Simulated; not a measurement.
Values are calculated unless marked as measured or tabulated.
Task: Coulomb parameter of the 6d shell of the dubnium ion Db+ in the model configuration [Rn] 5f14 6d3 7s1, as a second difference U = [E(n + 0.25) + E(n - 0.25) - 2 E(n)] / (0.25)^2 with all orbitals relaxed. "Bare": the charge of the atom changes with n. "Screened": the 7s shell takes up the change at fixed total charge, which measures U(6d,6d) + U(7s,7s) - 2 U(6d,7s). Code: a radial shooting solver on a logarithmic mesh with Libxc functionals. Model: scalar-relativistic Kohn-Sham, PBE, spin-unpolarised, spherical densities, finite nucleus; Fermi nuclear charge, rms radius 5.96 fm (estimated from 0.836 A^(1/3) + 0.57 fm). Estimate both.

Result: U(bare) = 8.166 eV, U(screened by 7s) = 0.260 eV, against the Slater integral F0(6d,6d) = 10.525 eV with frozen orbitals.

Time and hardware: 5 timed runs behind this needed 0.15 s of wall time each, on one thread (processor not recorded).
